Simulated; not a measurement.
```xyz
12

F     2.2039    0.9436   -1.7861
C     1.0470    0.2740   -1.6557
F     1.2493   -0.9694   -2.0960
F     0.1553    0.8489   -2.4654
C     0.6035    0.3017   -0.2073
O    -0.5891   -0.3925   -0.0831
Sn   -1.5006   -0.5348    1.6638
H     1.4268   -0.1371    0.3758
H     0.5230    1.3635    0.0696
H    -0.4108   -1.3196    2.7167
H    -2.8849   -1.4408    1.2979
H    -1.8234    1.0626    2.1700
```

Total charge 0; spin multiplicity 1. Sn: def2 effective core potential.

(1) List the CAM-B3LYP/def2-TZVPP orbital energies in eV. (Best estimate.)

## Answers

(1) The calculation gave: Occupied: -674.40, -674.31, -674.31, -522.46, -285.39, -280.83, -141.51, -96.44, -96.37, -96.37, -38.01, -35.50, -35.47, -31.21, -30.58, -30.57, -30.45, -30.45, -29.20, -22.86, -20.14, -18.24, -18.21, -17.06, -16.92, -15.07, -14.79, -14.57, -14.11, -13.46, -13.39, -13.07, -12.94, -11.34, -11.21, -10.25, -9.60. Lowest empty: 0.03, 0.95, 1.57, 1.62, 2.70, 3.07, 3.07, 3.53.
